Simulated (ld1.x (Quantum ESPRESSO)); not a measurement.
# Cutoff test, plutonium (Pu), TM semilocal

plutonium (Pu), norm-conserving Troullier–Martins (semilocal form), made with ld1.x (Quantum ESPRESSO) 7.5 (PBE, scalar-relativistic). Core [Xe] 4f14 5d10, reference 5f6 6s2 6p6 6d0 7s0 7p0 (charge +2). Waves: 6s (bound): rc 2.15 bohr; 6p (bound): rc 1.95 bohr; 6d (bound, empty): rc 2.70 bohr; 5f (bound): rc 1.40 bohr. Local part: the f channel. Core correction: none.

The pseudo-atom Hamiltonian at the reference potential is diagonalised in spherical Bessel functions j_l(qr) that vanish at 20 bohr, with q² up to the cutoff. All-electron valence levels (Ry): 6s -4.5873, 7s -1.0728, 6p -2.6267, 7p -0.7138, 6d -0.9661, 5f -1.1182.

**Question.** How do the lowest levels (Ry) of each channel move with the cutoff, and are there ghosts?

**Answer.**

```json
{"cutoff (Ry)": "8", "s #1": "-4.4548", "s #2": "-1.1625", "p #1": "-2.5451", "p #2": "-0.7038", "d #1": "-0.9590", "d #2": "-0.3720", "f #1": "-0.3315", "Σ f·Δε (mRy)": "5474.2"}
{"cutoff (Ry)": "15", "s #1": "-4.5630", "s #2": "-1.1682", "p #1": "-2.5798", "p #2": "-0.7086", "d #1": "-0.9658", "d #2": "-0.3742", "f #1": "-0.3526", "Σ f·Δε (mRy)": "4923.1"}
{"cutoff (Ry)": "25", "s #1": "-4.5798", "s #2": "-1.1782", "p #1": "-2.6224", "p #2": "-0.7160", "d #1": "-0.9661", "d #2": "-0.3743", "f #1": "-0.3962", "Σ f·Δε (mRy)": "4372.7"}
{"cutoff (Ry)": "40", "s #1": "-4.5869", "s #2": "-1.1789", "p #1": "-2.6245", "p #2": "-0.7165", "d #1": "-0.9661", "d #2": "-0.3743", "f #1": "-0.5585", "Σ f·Δε (mRy)": "3371.6"}
{"cutoff (Ry)": "60", "s #1": "-4.5872", "s #2": "-1.1793", "p #1": "-2.6265", "p #2": "-0.7168", "d #1": "-0.9661", "d #2": "-0.3743", "f #1": "-0.8793", "Σ f·Δε (mRy)": "1434.3"}
{"cutoff (Ry)": "90", "s #1": "-4.5873", "s #2": "-1.1794", "p #1": "-2.6267", "p #2": "-0.7168", "d #1": "-0.9661", "d #2": "-0.3743", "f #1": "-1.0890", "Σ f·Δε (mRy)": "175.3"}
{"cutoff (Ry)": "120", "s #1": "-4.5873", "s #2": "-1.1794", "p #1": "-2.6267", "p #2": "-0.7168", "d #1": "-0.9661", "d #2": "-0.3743", "f #1": "-1.1172", "Σ f·Δε (mRy)": "6.0"}
{"cutoff (Ry)": "180", "s #1": "-4.5873", "s #2": "-1.1794", "p #1": "-2.6267", "p #2": "-0.7168", "d #1": "-0.9661", "d #2": "-0.3743", "f #1": "-1.1181", "Σ f·Δε (mRy)": "0.2"}
{"cutoff (Ry)": "400", "s #1": "-4.5873", "s #2": "-1.1794", "p #1": "-2.6267", "p #2": "-0.7168", "d #1": "-0.9661", "d #2": "-0.3743", "f #1": "-1.1182", "Σ f·Δε (mRy)": "0.0"}
```

Result: no extra level below or beside the all-electron valence levels (s, p, d, f tested); the semilocal form is local in each channel, so this says nothing of the separable form that plane-wave codes build from it; 10 mRy is reached at 120 Ry and 1 mRy at 140 Ry.

Its largest configuration-test error is +3104 meV.

Timing: the calculation behind this took 2.6 s (wall time) on one thread (processor not recorded).
